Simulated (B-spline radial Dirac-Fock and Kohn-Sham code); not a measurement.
Photoabsorption cross section of Bk⁷⁺ by shell

System: the Bk⁷⁺ ion, configuration [Rn] 5f4.

Model: the independent-particle Dirac-Slater model, thresholds from Dirac-Fock. Program: a radial atomic solver.

Computed thresholds (eV): K 131666.4, L1 25385.7, L2 24489.3, L3 19553.8, M1 6675.2, M2 6268.6, M3 5106.2, M4 4476.1, M5 4250.5, N1 1875.5, N2 1688.6, N3 1374.6, N4 1079.5, N5 1022.8, N6 632.5, N7 617.6, O1 522.7, O2 444.8, O3 365.8, O4 247.4, O5 235.2, O6 110.1, O7 108.2, P1 158.8, P2 130.2, P3 112.5.

| photon energy (eV) | total (b) | K (%) | L (%) | M (%) | N (%) | O (%) | P (%) |
| --- | --- | --- | --- | --- | --- | --- | --- |
| 145 | 1.790e+06 | – | – | – | – | 76.5 | 23.5 |
| 175 | 683300 | – | – | – | – | 51.3 | 48.7 |
| 234 | 231400 | – | – | – | – | 15.9 | 84.1 |
| 302 | 520600 | – | – | – | – | 75.3 | 24.7 |
| 359 | 516000 | – | – | – | – | 80.6 | 19.4 |
| 670 | 4.344e+06 | – | – | – | 86.6 | 12.3 | 1.0 |
| 834 | 3.557e+06 | – | – | – | 87.1 | 12.0 | 0.9 |
| 1500 | 1.614e+06 | – | – | – | 87.6 | 11.5 | 0.9 |
| 3640 | 244800 | – | – | – | 83.9 | 14.8 | 1.4 |
| 5690 | 310500 | – | – | 72.5 | 22.5 | 4.5 | 0.5 |
| 12600 | 47020 | – | – | 74.4 | 20.2 | 4.7 | 0.7 |
| 14800 | 31160 | – | – | 74.3 | 20.2 | 4.8 | 0.7 |
| 16500 | 23580 | – | – | 74.2 | 20.2 | 4.8 | 0.8 |
| 30200 | 18680 | – | 73.8 | 19.4 | 5.3 | 1.3 | 0.2 |
| 32400 | 15620 | – | 73.9 | 19.3 | 5.3 | 1.3 | 0.2 |
| 32700 | 15260 | – | 73.9 | 19.3 | 5.2 | 1.3 | 0.2 |
| 39700 | 9272 | – | 74.3 | 19.0 | 5.2 | 1.3 | 0.3 |
| 48900 | 5389 | – | 74.5 | 18.8 | 5.1 | 1.3 | 0.3 |
| 101000 | 786.6 | – | 74.9 | 18.4 | 5.1 | 1.3 | 0.3 |
| 104000 | 727.3 | – | 74.9 | 18.4 | 5.1 | 1.3 | 0.3 |
| 147000 | 1166 | 75.3 | 18.5 | 4.5 | 1.3 | 0.3 | 0.1 |
| 153000 | 1054 | 75.4 | 18.4 | 4.5 | 1.2 | 0.3 | 0.1 |

Question: With what power of the photon energy does the total fall between 147000 and 153000 eV?

Answer: As E^-2.51. The non-relativistic Born limit for an s electron far above threshold is E^-3.5; near threshold and at relativistic energies the fall is slower.

Run: 16 s of CPU time on 1 thread of Neoverse-N1 (shared host), peak memory 0.41 GiB.
